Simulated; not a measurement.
Spin states of W(O)F4, started from a rough parent molecule geometry. Each multiplicity (1, 3) was relaxed separately from this start (or a copy with other small noise):

```xyz
6

W      0.1065    -0.0666     0.1131
O      1.2565    -0.6998     1.1296
F     -1.1374     0.6792    -1.0580
F      0.0347     1.6640     0.8019
F      1.0487    -0.3196    -1.4676
F     -1.3091    -1.2572     0.4811
```

Charge 0. Energies are electronic, without zero-point terms. Runs at multiplicity 5 are not shown (unconverged, doubtful or too high), so this orders the listed states alone. The multiplicity alone is fixed; the spatial state is the one that the search reached.

Task: Give the order of the spin states from B3LYP (VWN5)/def2-TZVP with def2 ECPs (unrestricted).

Result: Singlet < triplet. The singlet lies lowest; the triplet follows 67.4 kcal/mol above it. The singlet here is the trigonal-bipyramidal local minimum reached from this start, not the square-pyramidal (C4v) structure known for gas-phase WOF4, so the gap is not measured from the ground-state structure. The triplet first stopped at a saddle point and was relaxed again after a displacement along its imaginary mode.

```tsv
state	ΔE (kcal/mol)	<S²>	point group	bonding	Hessian
singlet	0.0	0.00	C3v	same bonds, trigonal bipyramidal, trans F/O	minimum
triplet	67.4	2.01	C2v	same bonds, distorted trigonal bipyramidal, trans F/F	minimum
```

- singlet: distances W1–O2 1.708 Å, W1–F3 1.929 Å, W1–F4 1.838 Å, W1–F5 1.838 Å, W1–F6 1.838 Å; angles at W1 86, 86, 86, 94, 94, 94, 119, 119, 119, 180°.
- triplet: distances W1–O2 1.897 Å, W1–F3 1.839 Å, W1–F4 1.839 Å, W1–F5 1.900 Å, W1–F6 1.900 Å; angles at W1 85, 85, 92, 92, 92, 92, 113, 113, 133, 169°.

Spin–orbit coupling is left out, which matters for heavy atoms.
